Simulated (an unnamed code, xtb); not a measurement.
One start relaxed at several levels (xtb for GFN2-xTB, else the unnamed code in def2-TZVPD with def2 ECPs; the unnamed code runs restricted): [SnO2(CH3)]−, start shape: trigonal planar.

```xyz
7

Sn    -0.9460     0.5763    -0.1235
O     -1.0428     1.9248    -1.3613
O     -2.4051     0.1755     0.9111
C      0.8669    -0.5281     0.1132
H      0.8582    -1.3893    -0.5550
H      1.7162     0.1106    -0.1292
H      0.9526    -0.8700     1.1446
```
Charge -1, spin multiplicity 1.

Bonds are judged by distance (1.2 times the sum of covalent radii, 1.32 for bridging hydrogen, 1.5 where pieces are held stiffly; atoms across a flat four-ring of two O, N, S or halogen bridges, and doubly bridged s-block atoms, are not joined).

```json
[
 {"level": "GFN2-xTB", "first stationary point": "very flat minimum (lowest mode 4 cm⁻¹; its symmetry is not resolved)", "lowering from it (kcal/mol)": "0.0", "final structure": "same bonds, trigonal planar", "point group": "Cs", "C–Sn bonds (Å)": "2.227", "O–Sn bonds (Å)": "1.776", "C–H bonds (Å)": "1.086 to 1.088", "lowest mode (cm⁻¹)": "4", "rough cost (core-s, shared machine)": "-"},
 {"level": "B3LYP (VWN5)-D3(BJ)", "first stationary point": "very flat minimum (lowest mode 15 cm⁻¹; its symmetry is not resolved)", "lowering from it (kcal/mol)": "0.0", "final structure": "same bonds, trigonal planar", "point group": "Cs", "C–Sn bonds (Å)": "2.220", "O–Sn bonds (Å)": "1.881", "C–H bonds (Å)": "1.090 to 1.092", "lowest mode (cm⁻¹)": "15", "rough cost (core-s, shared machine)": "300"}
]
```
